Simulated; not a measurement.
The numbers below are computed, except where a source is named.
All-electron atom: Ag in [Kr] 4d10 5s1 (the NIST ground configuration). Code: a radial shooting solver on a logarithmic mesh with Libxc functionals. Model: Dirac Kohn-Sham, HCTH/407, spin-unpolarised, spherical densities, finite nucleus; Fermi nuclear charge, rms radius 4.5454 fm.

Normalised radial functions P(r) = r R(r) (large component), r in bohr:

```
   r/bohr * 4s1/2 (the largest magnitude, 1.22, reaches the edge; | marks zero)
 0.001654                             | *
 0.001926                             | *
 0.002224                             | *
 0.002569                             | *
  0.00299                             |  *
 0.003453                             |  *
 0.003988                             |  *
 0.004643                             |   *
 0.005362                             |   *
 0.006242                             |   *
 0.007209                             |    *
 0.008326                             |    *
 0.009693                             |    *
  0.01119                             |     *
  0.01293                             |     *
  0.01505                             |     *
  0.01738                             |     *
  0.02023                             |    *
  0.02337                             |    *
  0.02699                             |   *
  0.03142                             |  *
  0.03628                             |*
  0.04224                            *|
  0.04878                          *  |
  0.05634                        *    |
  0.06559                     *       |
  0.07574                    *        |
  0.08748                   *         |
   0.1018                    *        |
   0.1176                     *       |
   0.1369                         *   |
   0.1581                             *
   0.1826                             |    *
   0.2126                             |         *
   0.2455                             |             *
   0.2835                             |              *
   0.3301                             |            *
   0.3812                             |       *
   0.4438                            *|
   0.5125                   *         |
   0.5919           *                 |
   0.6891     *                       |
   0.7958  *                          |
   0.9265   *                         |
     1.07       *                     |
    1.236            *                |
    1.439                  *          |
    1.661                      *      |
    1.919                         *   |
    2.234                           * |
     2.58                            *|
    3.003                             *
    3.468                             *
    4.005                             *
    4.663                             *
    5.385                             *
    6.219                             *
     7.24                             *
    8.361                             *
    9.734                             *
    11.24                             *
```

4s1/2: eigenvalue -95.492 eV, 3 radial nodes at r = 0.0391, 0.157, 0.438 bohr, <r> = 0.912 bohr, 90 % of the charge inside 1.32 bohr.

Cost: the run behind this took 0.22 s of wall time on one thread (processor not recorded).
